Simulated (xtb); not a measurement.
xtb input (GFN2-xTB):

```bash
xtb mol.xyz --gfn 2 --sp --chrg -1 --uhf 0
```
mol.xyz:
```
9

C     -1.70247716     0.40861166     0.05612660
C     -1.14551551    -0.58957546     0.75642688
C      0.37163249    -0.79889547     0.57771698
C      1.10020115     0.10325037    -0.34161312
N      1.54147121     0.87314363    -1.08420951
H     -2.77364825     0.60733457     0.13996225
H     -1.17850729     1.09109328    -0.63303167
H      0.55616880    -1.82331349     0.23617418
H      0.86264248    -0.72746638     1.55441779
```

End of the output:

```
         :::::::::::::::::::::::::::::::::::::::::::::::::::::
         ::                     SUMMARY                     ::
         :::::::::::::::::::::::::::::::::::::::::::::::::::::
         :: total energy             -13.561710334034 Eh    ::
         :: gradient norm              0.039092023404 Eh/a0 ::
         :: HOMO-LUMO gap              2.092472887944 eV    ::
         ::.................................................::
         :: SCC energy               -13.796651519319 Eh    ::
         :: -> isotropic ES            0.131177156081 Eh    ::
         :: -> anisotropic ES          0.009111449092 Eh    ::
         :: -> anisotropic XC          0.018220552760 Eh    ::
         :: -> dispersion             -0.005881254508 Eh    ::
         :: repulsion energy           0.234941185285 Eh    ::
         :: add. restraining           0.000000000000 Eh    ::
         :: total charge              -1.000000000000 e     ::
         :::::::::::::::::::::::::::::::::::::::::::::::::::::

           -------------------------------------------------
          |                Property Printout                |
           -------------------------------------------------

    * Orbital Energies and Occupations

         #    Occupation            Energy/Eh            Energy/eV
      -------------------------------------------------------------
         1        2.0000           -0.4465136             -12.1503
         2        2.0000           -0.4152604             -11.2998
         3        2.0000           -0.3537614              -9.6263
         4        2.0000           -0.3328505              -9.0573
         5        2.0000           -0.3155598              -8.5868
         6        2.0000           -0.3057112              -8.3188
         7        2.0000           -0.2811432              -7.6503
         8        2.0000           -0.2655585              -7.2262
         9        2.0000           -0.2446502              -6.6573
        10        2.0000           -0.2373224              -6.4579
        11        2.0000           -0.2085236              -5.6742
        12        2.0000           -0.1355627              -3.6888
        13        2.0000           -0.0877890              -2.3889 (HOMO)
        14                         -0.0108920              -0.2964 (LUMO)
        15                         -0.0087400              -0.2378
        16                          0.0608104               1.6547
        17                          0.2845245               7.7423
        18                          0.3315484               9.0219
        19                          0.3727597              10.1433
        20                          0.3890678              10.5871
        21                          0.3957302              10.7684
        22                          0.5360746              14.5873
        23                          0.8045316              21.8924
        24                          1.2431682              33.8283
      -------------------------------------------------------------
                  HL-Gap            0.0768970 Eh            2.0925 eV
             Fermi-level           -0.0493405 Eh           -1.3426 eV

     #   Z          covCN         q      C6AA      α(0)
     1   6 C        2.835    -0.105    30.649     9.072
     2   6 C        1.955    -0.325    41.227    10.369
     3   6 C        3.807    -0.026    21.027     6.528
     4   6 C        1.889     0.085    28.999     8.697
     5   7 N        0.911    -0.381    29.841     7.901
     6   1 H        0.924    -0.101     5.597     3.700
     7   1 H        0.923    -0.113     6.054     3.848
     8   1 H        0.924    -0.017     3.364     2.868
     9   1 H        0.924    -0.017     3.364     2.868

 Mol. C6AA /au·bohr⁶  :       1284.272859
 Mol. C8AA /au·bohr⁸  :      29889.439933
 Mol. α(0) /au        :         55.851024

Wiberg/Mayer (AO) data.
largest (>0.10) Wiberg bond orders for each atom

 ---------------------------------------------------------------------------
     #   Z sym  total        # sym  WBO       # sym  WBO       # sym  WBO
 ---------------------------------------------------------------------------
     1   6 C    3.921 --     2 C    1.964     6 H    0.969     7 H    0.948
     2   6 C    3.101 --     1 C    1.964     3 C    0.913     4 C    0.101
     3   6 C    3.943 --     4 C    1.040     9 H    0.946     8 H    0.946
                             2 C    0.913
     4   6 C    3.906 --     5 N    2.735     3 C    1.040     2 C    0.101
     5   7 N    2.955 --     4 C    2.735
     6   1 H    0.990 --     1 C    0.969
     7   1 H    0.987 --     1 C    0.948
     8   1 H    1.000 --     3 C    0.946
     9   1 H    1.000 --     3 C    0.946
 ---------------------------------------------------------------------------

Topologies differ in total number of bonds
Writing topology from bond orders to xtbtopo.mol

molecular dipole:
                 x           y           z       tot (Debye)
 q only:        0.828      -0.562       0.275
   full:        0.985      -0.443       0.140       2.768
molecular quadrupole (traceless):
                xx          xy          yy          xz          yz          zz
 q only:       -6.403      -1.599       3.332       4.399       3.255       3.072
  q+dip:       -6.893      -5.375       4.417       7.779       3.689       2.476
   full:       -6.479      -5.812       4.005       8.439       5.535       2.474

           -------------------------------------------------
          | TOTAL ENERGY              -13.561710334034 Eh   |
          | GRADIENT NORM               0.039092023404 Eh/α |
          | HOMO-LUMO GAP               2.092472887944 eV   |
           -------------------------------------------------

------------------------------------------------------------------------
------------------------------------------------------------------------
 total:
 SCF:
Note: The following floating-point exceptions are signalling: IEEE_UNDERFLOW_FLAG IEEE_DENORMAL
normal termination of xtb
```
